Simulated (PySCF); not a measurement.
Isomers of C7H13P, mass 128.075 u with the commonest isotopes. Method used: PySCF 2.14.0, PBE0-D3(BJ)/def2-SVP geometry optimisation, gas phase. One conformer each, none proved a minimum here; rigid rotors.

Question: Order these by rotational constant B, largest first.
A. `[CH2:1]=[P@@:2]1([CH2:3][CH2:4][CH3:5])[CH:6]=[C:7]1[CH3:8]` with C1–P2–C3–C4 115°, P2–C3–C4–C5 -64°
B. `C1CP2CCC1CC2`
C. `[CH3:1][CH:2]([CH3:3])[P:4]1[CH2:5][CH:6]=[CH:7][CH2:8]1` with C1–C2–P4–C5 -73°, C2–P4–C5–C6 -86°, P4–C5–C6–C7 -11°, C6–C7–C8–P4 11°, C2–P4–C8–C7 86°
D. `CC#CPC(C)(C)C`
E. `[CH3:1][C:2]#[C:3][P:4]([CH3:5])[CH:6]([CH3:7])[CH3:8]` with C3–P4–C6–C7 171°

Answer: B (1840 MHz), C (1325 MHz), A (1109 MHz), E (962.1 MHz), D (880.1 MHz).

Question: Order these by dipole moment, smallest first.
A. `[CH2:1]=[P@@:2]1([CH2:3][CH2:4][CH3:5])[CH:6]=[C:7]1[CH3:8]` with C1–P2–C3–C4 115°, P2–C3–C4–C5 -64°
B. `C1CP2CCC1CC2`
C. `P(C#CC)C(C)(C)C`
D. `[CH3:1][CH:2]([CH3:3])[P:4]1[CH2:5][CH:6]=[CH:7][CH2:8]1` with C1–C2–P4–C5 -73°, C2–P4–C5–C6 -86°, P4–C5–C6–C7 -11°, C6–C7–C8–P4 11°, C2–P4–C8–C7 86°

Answer: D (1.21 D), B (1.44 D), C (1.59 D), A (2.55 D).

Question: Order these by out-of-plane moment Σ m c² = (Ia + Ib − Ic)/2, largest first.
A. `[CH2:1]=[C:2]([CH3:3])[P:4]([CH3:5])[CH:6]1[CH2:7][CH2:8]1` with C1–C2–P4–C5 -19°, C2–P4–C6–C7 -96°
B. `[CH3:1][CH:2]([CH3:3])[P:4]1[CH2:5][CH:6]=[CH:7][CH2:8]1` with C1–C2–P4–C5 -73°, C2–P4–C5–C6 -86°, P4–C5–C6–C7 -11°, C6–C7–C8–P4 11°, C2–P4–C8–C7 86°
C. `[CH2:1]=[CH:2][PH:3][CH:4]1[CH2:5][CH2:6][CH2:7][CH2:8]1` with C1–C2–P3–C4 113°, C2–P3–C4–C5 -172°, P3–C4–C5–C6 -164°, C4–C5–C6–C7 32°, C5–C6–C7–C8 -9°, C6–C7–C8–C4 -17°
D. `[CH3:1][C:2]#[C:3][P:4]([CH3:5])[CH:6]([CH3:7])[CH3:8]` with C3–P4–C6–C7 171°
E. `[CH2:1]=[P@@:2]1([CH2:3][CH2:4][CH3:5])[CH:6]=[C:7]1[CH3:8]` with C1–P2–C3–C4 115°, P2–C3–C4–C5 -64°
F. `C1CP2CCC1CC2`
G. `CC#CPC(C)(C)C`

Answer: F (115.14 u·Å²), G (58.89 u·Å²), E (57.97 u·Å²), B (56.48 u·Å²), C (35.70 u·Å²), D (28.69 u·Å²), A (27.84 u·Å²).

| SMILES | point group | Ia (u·Å²) | Ib (u·Å²) | Ic (u·Å²) | κ | μa (D) | μb (D) | μc (D) |
| --- | --- | --- | --- | --- | --- | --- | --- | --- |
| CC#CPC(C)(C)C | C1 | 164.13 | 574.22 | 620.57 | -0.94 | 0.55 | 1.43 | 0.43 |
| C1CP2CCC1CC2 | C3 | 230.37 | 274.60 | 274.70 | -1.00 | 1.44 | 0.00 | 0.00 |
| CC#CP(C)C(C)C | C1 | 196.35 | 525.31 | 664.28 | -0.78 | 0.61 | 0.25 | 1.42 |
| CC(C)P1CC=CC1 | Cs | 183.27 | 381.37 | 451.67 | -0.75 | 0.25 | 0.00 | 1.19 |
| C=C(C)P(C)C1CC1 | C1 | 204.05 | 380.85 | 529.22 | -0.51 | 0.38 | 0.08 | 1.09 |
| C=[P@@]1(CCC)C=C1C | C1 | 184.83 | 455.90 | 524.78 | -0.84 | 0.53 | 2.42 | 0.64 |
| C=CPC1CCCC1 | C1 | 129.47 | 571.66 | 629.73 | -0.95 | 0.59 | 0.63 | 1.00 |

Timing: 7 timed runs behind this (PBE0-D3(BJ)/def2-SVP geometry optimisation; inputs of 21 atoms) took 85 s to 5.4 min of wall time each (median 1.8 min), on one thread of various AMD EPYC, Arm Neoverse and Intel Xeon processors. The hosts were shared with other jobs, which can slow a run.
